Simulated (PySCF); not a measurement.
An unknown is described by computed data only.

Formula: C9H15N.

| Quantity | Value |
| --- | --- |
| 13C NMR | chemical shifts (computed TMS as zero) by class: 88.1 (1 C), 84.0 (1 C), 49.9 (1 C), 29.5 (1 C), 25.3 (2 C), 20.8 (2 C), 4.8 (1 C) ppm [GIAO PBE0/pcSseg-1] |
| NMR, other nuclei | isotropic shieldings of nuclei other than C and H, by class: 174 (1 N) ppm [GIAO PBE0/pcSseg-1] |
| Dipole | 1.18 D [PBE0/pcSseg-1] |
| Rotational structure | rotational constants A, B, C: 1.517, 0.920, 0.690 GHz [GFN2-xTB] |
| 1H NMR | chemical shifts (computed TMS as zero) by class: 3.49 (1 H), 2.03 (3 H), 1.19 (1 H), 1.05 (6 H), 0.81 (2 H), 0.80 (2 H) ppm [GIAO PBE0/pcSseg-1] |

Gas-phase values; electronic properties from PySCF, density fitting. Levels stand in brackets. One conformer (not necessarily the lowest) at the GFN2-xTB geometry, without solvent, vibrations or thermal averaging. Each NMR value is the plain mean over a class of atoms that symmetry, rotation or inversion makes alike.

Q: What is the compound? Reason from the data.

A: Numbering: `[CH3:1][C:2]#[C:3][C:4]1([NH:5][CH:6]([CH3:7])[CH3:8])[CH2:9][CH2:10]1`. Its formula, C9H15N, gives 3 degrees of unsaturation: 1 ring and 2 π bonds in the structure found. 9 carbons fall into 7 classes; from least to most shielded: alkyne carbon [C3] (88.1 ppm), alkyne carbon [C2] (84.0 ppm), chain sp3 carbon bound to nitrogen [C6] (49.9 ppm), ring sp3 carbon bound to nitrogen [C4] (29.5 ppm), methyl carbon [C7/C8] (25.3 ppm, 2 C), three-membered-ring carbon [C9/C10] (20.8 ppm, 2 C, up to 4.9 ppm apart in this geometry), propargylic carbon [C1] (4.8 ppm). Hydrogen classes from least to most shielded: 1 H on an sp3 carbon bound to nitrogen, C6 (3.49 ppm), 3 H on a propargylic carbon, C1 (2.03 ppm), 1 H on a secondary amine nitrogen, N5 (1.19 ppm), 6 H on 2 methyl carbons, C7/C8 (1.05 ppm, a mean of values up to 1.3 ppm apart in this geometry), 2 H on 2 three-membered-ring carbons, C9/C10 (0.81 ppm), 2 H on 2 three-membered-ring carbons, C9/C10 (0.80 ppm). The other shieldings belong to: 174 ppm, secondary amine nitrogen [N5]. The optimised geometry has point group C1 and is an asymmetric top. Structure: `CC#CC1(NC(C)C)CC1`. Computed isomers that give other values at the same levels: `C=C[C@@H]1C[C@H](C2CC2)CN1` (13C chemical shifts (computed TMS as zero) by class: 148.8 (1 C), 117.5 (1 C), 67.1 (1 C), 58.8 (1 C), 49.6 (1 C), 43.9 (1 C), 22.0 (1 C), 7.0 (1 C), 6.8 (1 C) ppm); `C=CCC(/C=N\C)=C\CC` (13C chemical shifts (computed TMS as zero) by class: 166.2 (1 C), 145.2 (1 C), 143.2 (1 C), 133.8 (1 C), 122.4 (1 C), 43.7 (1 C), 39.5 (1 C), 26.5 (1 C), 17.0 (1 C) ppm); `CC#C[C@@H]1CCCNCC1` (13C chemical shifts (computed TMS as zero) by class: 92.5 (1 C), 82.1 (1 C), 59.6 (1 C), 53.8 (1 C), 40.9 (1 C), 38.0 (1 C), 37.0 (1 C), 31.3 (1 C), 4.9 (1 C) ppm). The assignments are read from this structure; whether some other isomer fits the data as well wasn't checked.

Conformer computed: `[CH3:1][C:2]#[C:3][C:4]1([NH:5][CH:6]([CH3:7])[CH3:8])[CH2:9][CH2:10]1`: C3–C4–N5–C6 53°, C4–N5–C6–C7 70°.

Run times: 4 timed runs behind this (PBE0/pcSseg-1 NMR shielding; inputs of 25 atoms) took 51 s to 3.3 min of wall time each, on one thread of AMD EPYC or AMD EPYC 7R13 (where recorded). Some hosts were shared with other jobs.
